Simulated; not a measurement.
Harmonic frequencies (cm⁻¹) at PBE0-D4/def2-TZVP from the program: 281, 385, 421, 537, 609, 678, 713, 798, 981, 1119, 1304, 1426, 1635, 1718, 3184, 3294, 3580, 3687.

Each molecule was computed in one conformer, which needn't be the lowest.

**Question.** Which molecule is it?
A. `N=CCCl`
B. `C=C(N)Cl`
C. `C#C[Se][SiH3]`
D. `CC(=N)Cl`

**Answer.** B.

Wall-clock times of runs on species here: PBE0-D4/def2-TZVP vibrational analysis (4 runs), 80 s to 2.3 min each. They ran on 2 threads of Arm Neoverse V1 or Arm Neoverse V2. Shared hosts; development build.
